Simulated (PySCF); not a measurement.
C₄H₉LiO, singlet, geometry from GFN2-xTB (such geometries of metal compounds can be far from the true shape). Base run: B3LYP/3-21G in PySCF.

Here is a job for PySCF.
```python
from pyscf import gto, scf, dft

mol = gto.M(
    atom='''
Li    0.952825    1.839100    1.901016
O     0.432552    0.834893    0.863001
C    -0.035026   -0.067605   -0.069881
C     1.009963   -1.173501   -0.300873
C    -1.341387   -0.709986    0.429250
C    -0.307909    0.649476   -1.403933
H     0.658894   -1.895049   -1.033882
H     1.208243   -1.683966    0.639096
H     1.936718   -0.725713   -0.653071
H    -1.155500   -1.218008    1.373067
H    -1.725533   -1.425014   -0.293488
H    -2.084437    0.066966    0.595546
H     0.611900    1.106872   -1.761945
H    -1.045512    1.433593   -1.247299
H    -0.677517   -0.046428   -2.152459
''',
    basis='3-21g',
    charge=0,
    spin=0,
    verbose=5,
)

mf = dft.RKS(mol)
mf.xc = 'b3lyp'
mf.kernel()
```

Each row names what was changed in the base input (with any setting that the change needs).

| change | ΔE vs base (eV) | <S^2> | SCF cycles |
|---|---|---|---|
| base | 0.00 | 0.000 | 10 |
| charge = 0; multiplicity = 3 | 3.71 | 2.003 | 11 |
| charge = 1; multiplicity = 2 | 7.71 | 0.753 | 15 |
| charge = -1; multiplicity = 2; reference = restricted open-shell | -0.04 | 0.750 | 12 |
| charge = 2; multiplicity = 1 | 23.67 | 0.000 | 16 |
| reference = unrestricted | 0.00 | 0.000 | 11 |
| charge = 1; multiplicity = 4; reference = restricted open-shell | 14.78 | 3.750 | 12 |
| charge = 0; multiplicity = 5 | 12.07 | 6.007 | 15 |
| charge = -1; multiplicity = 2 | -0.04 | 0.750 | 12 |
| charge = 0; multiplicity = 3; reference = restricted open-shell | 3.74 | 2.000 | 13 |
| charge = 1; multiplicity = 2; reference = restricted open-shell | 7.74 | 0.750 | 20 |
| charge = 1; multiplicity = 4 | 14.71 | 3.756 | 12 |

Open shells are given as the SCF converged; they aren't shown to be the lowest states, and a large step between rows can be another state.

All states are at the same geometry, so the differences are vertical. Another spin state of an ion may lie lower. Anions depend strongly on diffuse functions, and one that lies above the neutral species isn't bound at this level. A row whose <S^2> is well above S(S+1) is a mixture of spin states.
